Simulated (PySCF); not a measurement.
# Shifts of the heteroatoms

Molfile (atoms numbered from 1):
```
C4H12NPSi2
     RDKit          3D

 20 19  0  0  0  0  0  0  0  0999 V2000
   -3.0518   -1.8410   -0.8196 C   0  0  0  0  0  0  0  0  0  0  0  0
   -2.3767   -0.6945   -0.8455 C   0  0  0  0  0  0  0  0  0  0  0  0
   -1.1328   -0.4737   -0.1559 C   0  0  0  0  0  0  0  0  0  0  0  0
   -0.4660    0.6852   -0.2203 C   0  0  0  0  0  0  0  0  0  0  0  0
    0.7421    0.9856    0.3798 N   0  0  0  0  0  0  0  0  0  0  0  0
    1.1465    2.6891    0.4473 Si  0  0  0  0  0  4  0  0  0  0  0  0
    1.6856   -0.2848    1.1311 Si  0  0  0  0  0  4  0  0  0  0  0  0
    1.7555   -2.0958   -0.1858 P   0  0  0  0  0  0  0  0  0  0  0  0
   -2.6900   -2.6940   -0.2700 H   0  0  0  0  0  0  0  0  0  0  0  0
   -3.9810   -1.9675   -1.3474 H   0  0  0  0  0  0  0  0  0  0  0  0
   -2.7607    0.1456   -1.4115 H   0  0  0  0  0  0  0  0  0  0  0  0
   -0.7539   -1.2974    0.4361 H   0  0  0  0  0  0  0  0  0  0  0  0
   -0.8911    1.5004   -0.7954 H   0  0  0  0  0  0  0  0  0  0  0  0
    0.9873    3.2198   -0.9086 H   0  0  0  0  0  0  0  0  0  0  0  0
    0.2262    3.3517    1.3749 H   0  0  0  0  0  0  0  0  0  0  0  0
    2.5265    2.7787    0.9022 H   0  0  0  0  0  0  0  0  0  0  0  0
    1.0774   -0.6796    2.4081 H   0  0  0  0  0  0  0  0  0  0  0  0
    2.9915    0.3279    1.3761 H   0  0  0  0  0  0  0  0  0  0  0  0
    1.8306   -1.3946   -1.3781 H   0  0  0  0  0  0  0  0  0  0  0  0
    3.1295   -2.2505   -0.1206 H   0  0  0  0  0  0  0  0  0  0  0  0
  1  2  2  0
  2  3  1  0
  3  4  2  0
  4  5  1  0
  5  6  1  0
  5  7  1  0
  7  8  1  0
  1  9  1  0
  1 10  1  0
  2 11  1  0
  3 12  1  0
  4 13  1  0
  6 14  1  0
  6 15  1  0
  6 16  1  0
  7 17  1  0
  7 18  1  0
  8 19  1  0
  8 20  1  0
M  END
```

[PySCF: shielding tensors at PBE0/pcSseg-1 (GIAO); geometry: GFN2-xTB; gas phase; no relativistic terms; fast rotation and ring inversion assumed for equivalent nuclei; single conformer]

(1) What are the $^{31}$P shifts?

(2) Where does $^{29}$Si resonate?

(3) What are the $^{15}$N shifts?

## Answers

(1) 
```csv
atoms,environment,σ (ppm),δ (ppm)
P8,"phosphorus bonded to Si, 2 H",610.4,-235.6
```

Shieldings were converted by a linear fit to measured shifts: $^{31}$P (scatter 18.1 ppm rms vs H3PO4, solution or neat liquid). Occasional misses reach two or three times the rms, and more in compound classes unlike the fitted ones.

On a 600 MHz spectrometer $^{31}$P resonates near 242.9 MHz, so 1 ppm is 242.9 Hz.

(2) 
| atoms | environment | σ (ppm) | δ (ppm) |
| --- | --- | --- | --- |
| Si7 | silicon bonded to N, P, 2 H | 382.6 | -34.5 |
| Si6 | silicon bonded to N, 3 H | 390.5 | -41.0 |

Shieldings were converted by a linear fit to measured shifts: $^{29}$Si (scatter 8.9 ppm rms, 25.8 ppm with the 6 outliers that the fit left out vs TMS, solution or neat liquid). Occasional misses reach two or three times the rms, and more in compound classes unlike the fitted ones.

On a 600 MHz spectrometer $^{29}$Si resonates near 119.2 MHz, so 1 ppm is 119.2 Hz.

(3) 
| atoms | environment | σ (ppm) | δ (ppm) |
| --- | --- | --- | --- |
| N5 | enamine nitrogen | 204.4 | -336.4 |

Shieldings were converted by a linear fit to measured shifts: $^{15}$N (scatter 6.3 ppm rms vs CH3NO2, solution or neat liquid). A few per cent of atoms miss by over 2 rms, more outside the fitted compound classes.

On a 600 MHz spectrometer $^{15}$N resonates near 60.8 MHz, so 1 ppm is 60.8 Hz.

Timing: the PBE0/pcSseg-1 NMR shielding run behind this (20 atoms in its input) took 80 s of wall time on one thread of Arm Neoverse N1, with a peak memory of 0.9 GiB. The host was shared with other jobs.
